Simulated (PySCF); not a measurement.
## C8H8F: g tensor and hyperfine couplings

C8H8F (doublet state).
Geometry (GFN2-xTB, Å), atoms numbered from 1 in this order:
```
atom  x, y, z in Å
C1    -3.7912    0.2732    0.2191
C2    -2.6326   -0.0622    0.1902
C3    -1.2981   -0.4732    0.1572
C4    -1.0333   -1.9442    0.1762
C5    -0.3118    0.4966    0.1097
C6     1.0618    0.3206    0.0718
F7     1.5730   -0.9354    0.0774
C8     2.0088    1.3760    0.0263
C9     3.3413    1.1993   -0.0092
H10   -4.7966    0.5709    0.2443
H11   -0.4804   -2.2443   -0.7140
H12   -0.4233   -2.2115    1.0392
H13   -1.9670   -2.4999    0.2170
H14   -0.6388    1.5277    0.1008
H15    1.5893    2.3722    0.0221
H16    4.0189    2.0330   -0.0423
H17    3.7732    0.2133   -0.0049
```

The hyperfine couplings belong to this conformer and change with its torsions.

As a line formula: `C#C[C](C)/C=C(\F)C=C` [radical].

Computed, not measured: UKS B3LYP, pcH-1 on C F H, non-relativistic, mean-field spin-orbit, GIAO in PySCF. One conformer (not necessarily the lowest) at the GFN2-xTB geometry, without solvent, vibrations or thermal averaging. Couplings are sensitive to structure, and on GFN2-xTB geometries they can be far from those on DFT ones. The SCF solution wasn't tested for stability. ⟨S²⟩ is 0.794 where a pure state has 0.75.

| Property | Result |
| --- | --- |
| g1, g2, g3 | 2.00214, 2.00327, 2.00379 |
| g_iso | 2.00307 |
| Form of g | rhombic: the two nearest values differ by 32 % of g3 − g1 |
| ⟨S²⟩ | 0.7941 (exact 0.7500) |
| α and β electrons | 33, 32 |
| HOMO–LUMO gap, α and β orbitals | 4.19, 4.10 eV |

Isotropic coupling and dipolar principal values T1 to T3, in MHz:

```json
{"atom": "C1", "isotope": "13C", "a_iso": "23.9", "T1": "-24.2", "T2": "-18.0", "T3": "42.2", "Mulliken spin population": "0.30"}
{"atom": "C2", "isotope": "13C", "a_iso": "-40.6", "T1": "-13.4", "T2": "0.0", "T3": "13.4", "Mulliken spin population": "-0.15"}
{"atom": "C3", "isotope": "13C", "a_iso": "44.4", "T1": "-39.1", "T2": "-38.0", "T3": "77.0", "Mulliken spin population": "0.47"}
{"atom": "C4", "isotope": "13C", "a_iso": "-16.5", "T1": "-0.9", "T2": "0.0", "T3": "0.9", "Mulliken spin population": "-0.04"}
{"atom": "C5", "isotope": "13C", "a_iso": "-39.9", "T1": "-27.4", "T2": "11.4", "T3": "16.1", "Mulliken spin population": "-0.22"}
{"atom": "C6", "isotope": "13C", "a_iso": "48.1", "T1": "-38.0", "T2": "-36.1", "T3": "74.0", "Mulliken spin population": "0.40"}
{"atom": "F7", "isotope": "19F", "a_iso": "60.0", "T1": "-108.5", "T2": "-84.9", "T3": "193.3", "Mulliken spin population": "0.03"}
{"atom": "C8", "isotope": "13C", "a_iso": "-31.9", "T1": "-21.2", "T2": "8.8", "T3": "12.4", "Mulliken spin population": "-0.18"}
{"atom": "C9", "isotope": "13C", "a_iso": "30.4", "T1": "-28.9", "T2": "-27.4", "T3": "56.3", "Mulliken spin population": "0.39"}
{"atom": "H10", "isotope": "1H", "a_iso": "-22.8", "T1": "-10.8", "T2": "-0.8", "T3": "11.6", "Mulliken spin population": "-0.01"}
{"atom": "H11", "isotope": "1H", "a_iso": "49.5", "T1": "-2.7", "T2": "-0.6", "T3": "3.3", "Mulliken spin population": "0.02"}
{"atom": "H12", "isotope": "1H", "a_iso": "49.3", "T1": "-2.7", "T2": "-0.6", "T3": "3.3", "Mulliken spin population": "0.02"}
{"atom": "H13", "isotope": "1H", "a_iso": "1.3", "T1": "-1.9", "T2": "-1.6", "T3": "3.5", "Mulliken spin population": "0.00"}
{"atom": "H14", "isotope": "1H", "a_iso": "10.2", "T1": "-3.6", "T2": "-3.2", "T3": "6.7", "Mulliken spin population": "0.01"}
{"atom": "H15", "isotope": "1H", "a_iso": "7.7", "T1": "-3.1", "T2": "-1.9", "T3": "5.0", "Mulliken spin population": "0.01"}
{"atom": "H16", "isotope": "1H", "a_iso": "-23.9", "T1": "-14.1", "T2": "-0.1", "T3": "14.2", "Mulliken spin population": "-0.02"}
{"atom": "H17", "isotope": "1H", "a_iso": "-23.1", "T1": "-11.3", "T2": "-1.0", "T3": "12.3", "Mulliken spin population": "-0.02"}
```

The largest Mulliken spin populations are on C3 (+0.47), C6 (+0.40), C9 (+0.39) and C1 (+0.30). Four atoms exceed +0.15. The positive populations add up to 1.64 and the negative ones to -0.64, together 2S = 1.

C3, the radical centre as drawn in `C#C[C](C)/C=C(\F)C=C`, holds a spin population of +0.47 out of 1.

Axes: g2 points within 4° of the C3–C4 bond.

Under fast tumbling the dipolar parts average out, and these isotropic splittings remain (the largest six): 1 × 19F (F7, I = 1/2, 2 lines) with 2.14 mT, 3 × 1H (H11/H12/H13, I = 1/2, 4 lines) with 1.19 mT, 1 × 1H (H16, I = 1/2, 2 lines) with 0.85 mT, 1 × 1H (H17, I = 1/2, 2 lines) with 0.82 mT, 1 × 1H (H10, I = 1/2, 2 lines) with 0.81 mT and 1 × 1H (H14, I = 1/2, 2 lines) with 0.36 mT.

Means are taken over nuclei equivalent by connectivity, which assumes that they swap fast. The three 1H nuclei of mean +33.3 MHz run from 1.3 to 49.5 MHz in the frozen geometry.

The 13C coupling of C6 (48.1 MHz) shows only in satellite lines or after enrichment, since that isotope makes up about 1.07 % of natural carbon.

β density exceeds α density at some nuclei, such as C2 (-0.0361), C5 (-0.0355) and C8 (-0.0284), spin density in bohr⁻³. In a single determinant that takes different orbitals for the two spins, that is spin polarisation.

The PySCF run behind this (17 atoms in its input) took 90 s of wall time on one thread of Arm Neoverse V2, with a peak memory of 0.98 GiB. The host was shared, so the time is rough.
